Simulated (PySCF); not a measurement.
Values are calculated unless marked as measured or tabulated.
SiGeH5N2ClF

SiGeH5N2ClF is a small molecule (built as: Ge site whose three back bonds go to NHSiH3, F, Cl; end group NH), neutral, doublet. The structure, one conformer, was relaxed in the gas phase by PBE0-D3(BJ)/def2-SVP. No frequency run checks that it is a minimum.

SMILES: [NH][Ge]([F])([Cl])[NH][SiH3]

```xyz
11

Ge   -1.230    0.247    0.386
N     0.380   -0.495    0.643
Si    1.829   -0.256   -0.310
F    -2.324   -0.648    1.392
Cl   -1.373    2.292    1.023
N    -1.692    0.231   -1.394
H     0.449   -1.015    1.515
H     2.340   -1.553   -0.848
H     2.914    0.365    0.509
H     1.457    0.651   -1.431
H    -2.717    0.154   -1.475
```
(Å; atoms numbered from 1)

EPR values by unrestricted B3LYP, IGLO-III on Cl F N Si, def2-TZVP-core on Ge, pcH-1 on H (-core: s and p functions uncontracted, three tight s functions added).

Problem. Predict g and the largest hyperfine couplings. Where does the spin sit?

Solution. g = 1.9994, 2.0033, 2.0078. The spin sits on N6 (102 %, bonded to 1 Ge + 1 H) by Mulliken populations.
| atom | isotope | isotropic (MHz) | dipolar, principal values (MHz) |
| --- | --- | --- | --- |
| N6 | 14N | 26.9 | -42.8, -41.3, 84.1 |
| H11 | 1H | -58.1 | -51.6, -9.0, 60.6 |
| Ge1 | 73Ge | 25.2 | -0.8, -0.2, 1.0 |
| F4 | 19F | -9.7 | -8.0, -3.0, 11.1 |
| Cl5 | 35Cl | 2.4 | -7.7, -6.9, 14.6 |
| H7 | 1H | -1.8 | -2.3, -1.3, 3.5 |

Problem. How do the isotropic couplings move with BHandHLYP?

Solution. N6 26.9 to 36.5 MHz, H11 -58.1 to -67.0 MHz, Ge1 25.2 to 27.8 MHz, F4 -9.7 to -8.5 MHz.

Hyperfine couplings lack scalar relativity, which matters from Cu on.

Timing: of two timed runs behind this (inputs of 11 atoms), the shorter took 2 min of wall time and the longer 2.1 min, on one thread of AMD EPYC 9R45. The hosts were shared with other jobs, which can slow a run.
